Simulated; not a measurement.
ditellurium (Te2), triplet, geometry from GFN2-xTB (all electrons, no relativity).

The input:
Input:
```yaml
crystal:
  periodic: [false, false, false]
  atoms:
    - {symbol: Te, position_ang: [-0.00000000, -0.00000000, -1.30099916]}
    - {symbol: Te, position_ang: [0.00000000, 0.00000000, 1.30099916]}
basis:
  gaussian:
    orbitals: STO-3G
hamiltonian:
  xc: pbe
magnetization: {spin_polarized: true, initial_magnetization: 2}
```

Task: What does this run give for the total energy, <S^2>, number of basis functions?

Result: 
```
Quantity                           Result
-------------------------  --------------
total energy               -13097.2652 Eh
<S^2>                               2.000
number of basis functions              54
```
